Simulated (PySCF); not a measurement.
Cartesian coordinates (Å):
```xyz
8

B     -1.9909     0.7382     0.3278
Si    -0.6581     0.2130    -0.9860
Si     1.5012    -0.5585    -0.5209
H     -1.6945     0.6574     1.4858
H     -3.0699     1.1285    -0.0001
H      1.7291    -0.6218     0.9488
H      2.5000     0.3567    -1.1347
H      1.6832    -1.9136    -1.1058
```
Charge 0, spin multiplicity 3.

Q: What is the computed dipole moment, total energy and highest occupied spin orbital (PBE0-D3(BJ)/def2-TZVP (PySCF 2.14.0))?

A: 
| Property | Value |
|---|---|
| dipole moment | 0.87 D |
| total energy | -606.4743 Ha |
| highest occupied spin orbital | -6.51 eV |
